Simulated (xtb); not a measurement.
CHCl2, charge +1, singlet, from a rough starting geometry (a state made from the parent by changing its charge); xtb with GFN2-xTB.

Here is a job for xtb.
```
$ xtb mol.xyz --gfn 2 --chrg 1 --opt vtight --json

# file mol.xyz
4

Cl    -1.43354696    -0.65021642     0.09582278
C      0.02255340     0.11558718     0.00496172
Cl     1.46427279    -0.61336016    -0.02828305
H      0.03850941     1.18872140    -0.00925403
```

What the program printed (banner, timings and long lists left out):

```
   ID    Z sym.   atoms
    1   17 Cl     1, 3
    2    6 C      2
    3    1 H      4

           -------------------------------------------------
          |                Calculation Setup                |
           -------------------------------------------------

           -------------------------------------------------
          |                 G F N 2 - x T B                 |
           -------------------------------------------------

          ...................................................
          :                      SETUP                      :
          :.................................................:
          :  # basis functions                  25          :
          :  # atomic orbitals                  23          :
          :  # shells                            9          :
          :  # electrons                        18          :
          :  max. iterations                   250          :
          :  Hamiltonian                  GFN2-xTB          :
          :  restarted?                      false          :
          :  GBSA solvation                  false          :
          :  PC potential                    false          :
          :  electronic temp.          300.0000000     K    :
          :  accuracy                    1.0000000          :
          :  -> integral cutoff          0.2500000E+02      :
          :  -> integral neglect         0.1000000E-07      :
          :  -> SCF convergence          0.1000000E-05 Eh   :
          :  -> wf. convergence          0.1000000E-03 e    :
          :  Broyden damping             0.4000000          :
          :  net charge                          1          :
          :  unpaired electrons                  0          :
          ...................................................

 iter      E             dE          RMSdq      gap      omega  full diag
   1    -11.2231386 -0.112231E+02  0.570E+00    2.23       0.0  T
   2    -11.2310189 -0.788031E-02  0.411E+00    2.83       1.0  T
   3    -11.2435280 -0.125091E-01  0.234E+00    2.36       1.0  T
   4    -11.2471805 -0.365246E-02  0.464E-01    2.48       1.0  T
   5    -11.2473363 -0.155815E-03  0.309E-01    2.47       1.0  T
   6    -11.2474065 -0.702162E-04  0.187E-01    2.48       1.0  T
   7    -11.2474360 -0.294822E-04  0.524E-02    2.48       1.0  T
   8    -11.2474397 -0.376774E-05  0.201E-02    2.49       2.5  T
   9    -11.2474403 -0.539055E-06  0.103E-02    2.49       4.9  T
  10    -11.2474405 -0.205454E-06  0.611E-03    2.49       8.2  T
  11    -11.2474406 -0.852364E-07  0.318E-03    2.49      15.7  T
  12    -11.2474406 -0.266920E-07  0.722E-04    2.49      69.3  T
  13    -11.2474406 -0.829441E-09  0.247E-04    2.49     202.1  T

   *** convergence criteria satisfied after 13 iterations ***

         :::::::::::::::::::::::::::::::::::::::::::::::::::::
         ::                     SUMMARY                     ::
         :::::::::::::::::::::::::::::::::::::::::::::::::::::
         :: total energy             -11.204378834861 Eh    ::
         :: gradient norm              0.026129393558 Eh/a0 ::
         :: HOMO-LUMO gap              2.485959061485 eV    ::
         ::.................................................::
         :: SCC energy               -11.247440542611 Eh    ::
         :: -> isotropic ES            0.134626724890 Eh    ::
         :: -> anisotropic ES         -0.011281006959 Eh    ::
         :: -> anisotropic XC         -0.001634490057 Eh    ::
         :: -> dispersion             -0.001780262212 Eh    ::
         :: repulsion energy           0.043061707750 Eh    ::
         :: add. restraining           0.000000000000 Eh    ::
         :: total charge               1.000000000000 e     ::
         :::::::::::::::::::::::::::::::::::::::::::::::::::::

      -----------------------------------------------------------
     |                   =====================                   |
     |                        A N C O P T                        |
     |                   =====================                   |
     |               Approximate Normal Coordinate               |
     |                Rational Function Optimizer                |
      -----------------------------------------------------------
      -----------------------------------------------------------
     |                   =====================                   |
     |                        A N C O P T                        |
     |                   =====================                   |
     |               Approximate Normal Coordinate               |
     |                Rational Function Optimizer                |
      -----------------------------------------------------------

          ...................................................
          :                      SETUP                      :
          :.................................................:
          :   optimization level         verytight          :
          :   max. optcycles                   200          :
          :   ANC micro-cycles                  20          :
          :   degrees of freedom                 6          :
          :.................................................:
          :   RF solver                   davidson          :
          :   write xtbopt.log                true          :
          :   linear?                        false          :
          :   energy convergence         0.1000000E-06 Eh   :
          :   grad. convergence          0.2000000E-03 Eh/α :
          :   maxmium RF displ.          1.0000000          :
          :   Hlow (freq-cutoff)         0.1000000E-01      :
          :   Hmax (freq-cutoff)         5.0000000          :
          :   S6 in model hess.         20.0000000          :
          ...................................................

generating ANC from exact Hessian ...
Using Lindh-Hessian (1995)
[...]
 * total energy  :   -11.2043788 Eh     change       -0.9154100E-10 Eh
 * total energy  :   -11.2050143 Eh     change       -0.6354357E-03 Eh
 * total energy  :   -11.2051786 Eh     change       -0.1643324E-03 Eh
 * total energy  :   -11.2051895 Eh     change       -0.1091629E-04 Eh
 * total energy  :   -11.2051948 Eh     change       -0.5258396E-05 Eh
 * total energy  :   -11.2051958 Eh     change       -0.9990590E-06 Eh
 * total energy  :   -11.2051960 Eh     change       -0.2001003E-06 Eh
 * total energy  :   -11.2051960 Eh     change       -0.1595044E-07 Eh
   *** GEOMETRY OPTIMIZATION CONVERGED AFTER 8 ITERATIONS ***
[...]
          :  accuracy                    1.0000000          :
          :  -> integral cutoff          0.2500000E+02      :
          :  -> integral neglect         0.1000000E-07      :
          :  -> SCF convergence          0.1000000E-05 Eh   :
          :  -> wf. convergence          0.1000000E-03 e    :
          :  Broyden damping             0.4000000          :
          :  net charge                          1          :
          :  unpaired electrons                  0          :
          ...................................................

 iter      E             dE          RMSdq      gap      omega  full diag
   1    -11.2453991 -0.112454E+02  0.649E-05    2.53       0.0  T
   2    -11.2453991 -0.157740E-11  0.524E-05    2.53     955.0  T
   3    -11.2453991 -0.882849E-12  0.318E-05    2.53    1571.5  T

   *** convergence criteria satisfied after 3 iterations ***

         :::::::::::::::::::::::::::::::::::::::::::::::::::::
         ::                     SUMMARY                     ::
         :::::::::::::::::::::::::::::::::::::::::::::::::::::
         :: total energy             -11.205195992905 Eh    ::
         :: gradient norm              0.000034115895 Eh/a0 ::
         :: HOMO-LUMO gap              2.525198191065 eV    ::
         ::.................................................::
         :: SCC energy               -11.245399045006 Eh    ::
         :: -> isotropic ES            0.134423823468 Eh    ::
         :: -> anisotropic ES         -0.011285277539 Eh    ::
         :: -> anisotropic XC         -0.001174040980 Eh    ::
         :: -> dispersion             -0.001780790564 Eh    ::
         :: repulsion energy           0.040203052101 Eh    ::
         :: add. restraining           0.000000000000 Eh    ::
         :: total charge               1.000000000000 e     ::
         :::::::::::::::::::::::::::::::::::::::::::::::::::::

           -------------------------------------------------
          |                Property Printout                |
           -------------------------------------------------

    * Orbital Energies and Occupations

         #    Occupation            Energy/Eh            Energy/eV
      -------------------------------------------------------------
         1        2.0000           -1.3073028             -35.5735
         2        2.0000           -1.3039086             -35.4812
         3        2.0000           -0.8932300             -24.3060
         4        2.0000           -0.8166886             -22.2232
         5        2.0000           -0.8047377             -21.8980
         6        2.0000           -0.7855926             -21.3771
         7        2.0000           -0.7081452             -19.2696
         8        2.0000           -0.6976710             -18.9846
         9        2.0000           -0.6898584             -18.7720 (HOMO)
        10                         -0.5970591             -16.2468 (LUMO)
        11                         -0.4154858             -11.3059
        12                         -0.3480637              -9.4713
        13                         -0.2692857              -7.3276
        14                         -0.2596047              -7.0642
        15                         -0.2573468              -7.0028
        16                         -0.2565321              -6.9806
        17                         -0.2562990              -6.9743
        18                         -0.2559978              -6.9661
        19                         -0.2557055              -6.9581
        20                         -0.2256655              -6.1407
       ...                                ...                  ...
        23                          0.0706425               1.9223
      -------------------------------------------------------------
                  HL-Gap            0.0927993 Eh            2.5252 eV
             Fermi-level           -0.6434587 Eh          -17.5094 eV

     #   Z          covCN         q      C6AA      α(0)
     1  17 Cl       1.061     0.309    90.416    14.547
     2   6 C        2.709     0.149    24.735     8.141
     3  17 Cl       1.061     0.309    90.415    14.547
     4   1 H        0.923     0.232     0.951     1.525

 Mol. C6AA /au·bohr⁶  :        623.094467
 Mol. C8AA /au·bohr⁸  :      23395.348527
 Mol. α(0) /au        :         38.761217

Wiberg/Mayer (AO) data.
largest (>0.10) Wiberg bond orders for each atom

 ---------------------------------------------------------------------------
     #   Z sym  total        # sym  WBO       # sym  WBO       # sym  WBO
 ---------------------------------------------------------------------------
     1  17 Cl   1.758 --     2 C    1.475     3 Cl   0.264
     2   6 C    3.861 --     3 Cl   1.475     1 Cl   1.475     4 H    0.910
     3  17 Cl   1.758 --     2 C    1.475     1 Cl   0.264
     4   1 H    0.946 --     2 C    0.910
 ---------------------------------------------------------------------------

Topologies differ in total number of bonds
Writing topology from bond orders to xtbtopo.mol

molecular dipole:
                 x           y           z       tot (Debye)
 q only:        0.045      -0.190       0.041
   full:        0.047      -0.524       0.059       1.345
molecular quadrupole (traceless):
                xx          xy          yy          xz          yz          zz
 q only:        3.471      -0.012      -0.144      -0.402      -0.184      -3.327
  q+dip:        5.652      -0.033      -0.362      -0.647      -0.296      -5.290
   full:        5.799      -0.023      -1.473      -0.599      -0.183      -4.326

optimized geometry written to: xtbopt.xyz

           -------------------------------------------------
          | TOTAL ENERGY              -11.205195992905 Eh   |
          | GRADIENT NORM               0.000034115895 Eh/α |
          | HOMO-LUMO GAP               2.525198191065 eV   |
           -------------------------------------------------

normal termination of xtb
```
